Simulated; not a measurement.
Reactions of C$_{2}$H$_{6}$N$_{2}$ (`CC(=N)N`).

Computed with an electronic-structure code on PBE0-D4/def2-TZVP structures; ΔE is electronic, products minus reactants. CCSD(T)/CBS is the MP2 limit (def2-TZVPP, def2-QZVPP) plus CCSD(T) − MP2 in def2-TZVPP, frozen cores. This one scheme is used for every species, atoms too. Double bonds are as drawn, so ΔE can hold a change between cis and trans. No spin–orbit coupling; open shells (•) take unrestricted orbitals. Spin–orbit coupling would lower the free atoms: a little for C. One conformer a species, not always the lowest.

Q: Order these by ΔE at CCSD(T)/CBS, lowest first. (Best estimate.)
A. `CC(=N)N` → `CNC=N`
B. `CC(=N)N` → `N/C=C\N`
C. `CC(=N)N` → 2 C• + 6 H• + 2 N•
D. `CC(=N)N` + HCl → `N=C(N)Cl` + CH₄
E. `CC(=N)N` → `C/N=N\C`
F. `CC(=N)N` + `O[SiH2]O` → `CC(=N)O[SiH2]O` + NH₃
G. `CC(=N)N` → `C=C(N)N`
H. `CC(=N)N` + `BCl` → `N=C(N)BCl` + CH₄

A: H (-41.1 kJ/mol), F (-10.5 kJ/mol), D (+7.4 kJ/mol), G (+33.8 kJ/mol), A (+45.8 kJ/mol), B (+58.6 kJ/mol), E (+188.8 kJ/mol), C (+3850.3 kJ/mol).

Largest T1 diagnostic: 0.014, for `N=C(N)BCl`.

Wall times of runs on species here: PBE0-D4/def2-TZVP vibrational analysis (12 runs), 1.5 s to 3.1 min each. They ran on 2 to 4 threads of various AMD EPYC, Arm Neoverse and Intel Xeon processors (where recorded). Some shared hosts; development build.
